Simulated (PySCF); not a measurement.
From one molecule to another.

First species: C₅H₁₁FS.
SMILES with atom numbers: `[CH3:1][CH2:2][S:3][CH2:4][CH2:5][CH2:6][F:7]` (hydrogens: H8, H9, H10 on C1; H11, H12 on C2; H13, H14 on C4; H15, H16 on C5; H17, H18 on C6)

Second species: C3H8O3Si.
SMILES: `CO[SiH]1OCCO1`

Levels: PBE0/def2-SVPD for HOMO energy, LUMO energy, HOMO–LUMO gap and static isotropic polarisability; TDDFT PBE0/def2-SVPD for lowest singlet excitation; TDA PBE0/def2-SVPD for lowest triplet excitation (Tamm–Dancoff). Geometries: GFN2-xTB. All species are isolated and taken at one optimised geometry, non-relativistic unless stated; the electronic structure was computed with PySCF and density fitting.

Dipoles, sizes and rotational constants follow the conformer. The torsions of the flexible species, by atom-mapped SMILES:
- `[CH3:1][CH2:2][S:3][CH2:4][CH2:5][CH2:6][F:7]`: C1–C2–S3–C4 -63°, C2–S3–C4–C5 -69°, S3–C4–C5–C6 -175°, C4–C5–C6–F7 -66°

The conformers of `CO[SiH]1OCCO1` aren't listed.

```json
{"property": "HOMO energy", "column X": "-6.34 eV", "column Y": "-7.88 eV"}
{"property": "LUMO energy", "column X": "0.55 eV", "column Y": "0.64 eV"}
{"property": "HOMO–LUMO gap", "column X": "6.89 eV", "column Y": "8.52 eV"}
{"property": "lowest singlet excitation", "column X": "5.51 eV", "column Y": "7.29 eV"}
{"property": "lowest triplet excitation (Tamm–Dancoff)", "column X": "5.08 eV", "column Y": "7.11 eV"}
{"property": "static isotropic polarisability", "column X": "84.5 au", "column Y": "66.4 au"}
```

(1) Which column belongs to which species?

(2) How does each property change from the first species to the second?

Answers

(1) Column X is the first species and column Y the second. The first has 18 atoms and 66 electrons, the second 15 and 64.

(2) HOMO energy -1.54 eV; LUMO energy +0.09 eV; HOMO–LUMO gap +1.63 eV; lowest singlet excitation +1.78 eV; lowest triplet excitation (Tamm–Dancoff) +2.03 eV; static isotropic polarisability -18.1 au.

On the first: In wavenumbers S1 is 44400 cm⁻¹ (1 eV = 8065.54 cm⁻¹). The vertical singlet–triplet gap S1 − T1 is 0.43 eV (TDDFT singlet less Tamm–Dancoff triplet; S1: HOMO→LUMO, weight 0.56, beside HOMO→LUMO+1, weight 0.33; T1: HOMO→LUMO, weight 0.47, beside HOMO→LUMO+1, weight 0.32).

On the second: The principal polarisabilities are 59.2, 59.7 and 80.5 au; their mean is the isotropic value. The polarisability is 9.85 Å³ as a volume (1 au = 0.148185 Å³), or 1.04 au for each of the 64 electrons.

Timing: of two timed runs behind this (TDDFT PBE0/def2-SVPD; inputs of 15 to 18 atoms), the shorter took 30 s of wall time and the longer 41 s, on one thread of Arm Neoverse V2 or Intel Xeon at 2.6 GHz. The hosts were shared with other jobs, which can slow a run.
